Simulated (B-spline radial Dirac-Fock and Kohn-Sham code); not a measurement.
Level of theory: Dirac-Fock (average of configuration) total-energy differences with a finite nucleus, the Breit interaction including its frequency dependence, and self-energy and vacuum-polarisation corrections; a radial finite-basis atomic code. Free neutral atoms.

**Question.** Order these X-ray lines by photon energy, lowest first.
A. Rb Lα2
B. Os Mβ
C. K Kβ1
D. Fr Mζ1
E. Cd Lβ1
F. Zr Lβ1

**Answer.** A (1694.3 eV), B (1981.4 eV), F (2126.1 eV), D (2155.4 eV), E (3317.7 eV), C (3590.3 eV).

Values without a named source are computed, but for edge energies of neutral atoms, which are taken from tables.
